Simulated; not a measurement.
Computed with an electronic-structure code.

A structure relaxed at PBE0-D4/def2-TZVP, charge 0, multiplicity 1:

Cartesian coordinates in Å:
```
F -1.2624 2.1511 0.6538
C -0.3569 1.3062 0.1708
C -0.4730 -0.0321 0.2620
C 0.6145 -0.8917 -0.3215
Zn 1.3507 0.9504 -0.7651
H -1.3399 -0.4844 0.7498
H 1.1660 -1.4840 0.4080
H 0.3010 -1.5155 -1.1579
```

**Question.** Give its formula and SMILES.

**Answer.** C3H3FZn, `F[C]1=C[CH2][Zn]1`.

**Question.** Point group (tolerance 0.08 Å, 0.16 Å for H)?

**Answer.** Cs.

**Question.** Summarise the bond lengths by kind.

**Answer.** 1 × C–F 1.329 Å; 2 × C–C 1.346 to 1.504 Å; 2 × C–Zn 1.979 to 2.033 Å; 3 × C–H 1.089 to 1.093 Å.

Wall times of runs on this molecule (8 atoms): PBE0-D4/def2-TZVP relaxation, 12 s; PBE0-D4/def2-TZVP vibrational analysis, 61 s. They ran on 4 threads of Intel Xeon 6975P-C. The hosts were shared, and the program was a development build.
